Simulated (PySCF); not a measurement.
**Ions at one geometry of Ra(CN)2**

PySCF 2.14.0, RKS PBE0, Ra CRENBL with ECP78, C def2-SVP, N def2-SVP; non-relativistic Hamiltonian with scalar-relativistic core potentials where named; density fitting; no spin-orbit coupling; singlets restricted, open shells unrestricted. The geometry is relaxed for charge 0, singlet, vacuum:

```xyz
5

Ra    0.0000    0.0000   -0.4464
C     2.3546    0.0000    0.9393
N     3.4303    0.0000    1.3958
C    -2.3546    0.0000    0.9393
N    -3.4303    0.0000    1.3958
```

Energies count from the relaxed state; an electron taken off or put on is at rest in vacuum. Charges and spins are Mulliken's.

```
                     state  energy (eV)  spin squared  charge on Ra1 (e)  spin on Ra1 (e)  dipole about the centre of mass (D)
 charge 0, singlet, vacuum         0.00          0.00               1.34             0.00                                10.25
charge +1, doublet, vacuum         9.73          0.76               1.64             0.03                                 5.70
```

Problem. What does the state charge -1, doublet, vacuum give?

Solution. energy (eV) -1.34, spin squared 0.75, charge on Ra1 (e) 0.42, spin on Ra1 (e) 0.99, dipole about the centre of mass (D) 2.91.

With an electron taken off (doublet) the charges change, summed by element, by Ra +0.30 e, C +0.33 e, N +0.37 e. The vertical ionisation energy is 9.73 eV, against −ε(HOMO) = 7.82 eV of the relaxed state. The level lies 1.9 eV too high, as is usual for semilocal functionals and global hybrids, which keep a self-interaction error.

With an electron put on (doublet) the charges change, summed by element, by Ra -0.92 e, C +0.06 e, N -0.13 e. The vertical electron affinity is 1.34 eV, against −ε(LUMO) = 2.37 eV of the relaxed state. The basis has no diffuse functions, which an added electron needs.

Open shells may have lower solutions than those found.

Cost: 4 timed runs behind this (inputs of 5 atoms) took 2 to 16 s of wall time each, on 2 threads of Arm Neoverse V1. The hosts were shared, so the times are rough.
